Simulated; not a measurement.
Reactions of C2H6BN, SMILES `BCC=N`.

Gas-phase electronic energies from the program, PBE0-D4/def2-TZVP geometries. CCSD(T)/CBS is the MP2 limit (def2-TZVPP, def2-QZVPP) plus CCSD(T) − MP2 in def2-TZVPP, frozen cores. This one scheme is used for every species. DFT in def2-TZVPP. For Ga, Ge outer-core shells are correlated without core-valence functions, which leaves a few kJ/mol of doubt a bond. Scalar relativity is left out up to krypton. One conformer a species, not always the lowest.

| reaction | MP2/CBS(def2) (kJ/mol) | CCSD/CBS(def2) (kJ/mol) | r2SCAN-D4 (kJ/mol) |
| --- | --- | --- | --- |
| `BCC=N` + `[CH3][GaH2]` → `[BH2][GaH][CH3]` + `CC=N` | 20 | 15 | 19 |
| `BCC=N` + `C[SiH2]N` → `BCN[SiH2]C` + `C=N` | 69 | 64 | 68 |
| `BCC=N` → `CB1CN1` | -99 | -85 | -97 |
| `BCC=N` + `CB(O)CO` → `BCB(C)O` + `N=CCO` | -50 | -44 | -51 |
| `BCC=N` + `CB(N)N` → `BNB(C)N` + `CC=N` | -129 | -128 | -129 |
| `BCC=N` → `[BH3-]C#[N+]C` | -4 | 7 | -18 |
| `BCC=N` → `BNC=C` | -144 | -139 | -143 |
| `BCC=N` → `CN1BC1` | -36 | -22 | -33 |
| `BCC=N` + `F[CH2][AlH][GeH3]` → `B[CH2][AlH][GeH3]` + `N=CCF` | -72 | -67 | -73 |
| `BCC=N` + H₂O → `BO` + `CC=N` | -135 | -137 | -141 |

(1) Give the CCSD(T)/CBS values in the same order. (An estimate is asked.)

Largest T1 diagnostic: 0.014, for `BO`.

Results:

(1) Computed: 15, 64, -86, -47, -130, 3, -140, -24, -69, -137 kJ/mol.

Wall-clock times of runs on species here (3 to 15 atoms): PBE0-D4/def2-TZVPP single point (21 runs), 0.2 to 4.5 s each; PBE0-D4/def2-TZVP vibrational analysis (17 runs), 0.8 s to 2.9 min each. They ran on 2 to 4 threads of various AMD EPYC and Arm Neoverse processors (where recorded). Some hosts were shared, so the times are rough. The program was a development build.
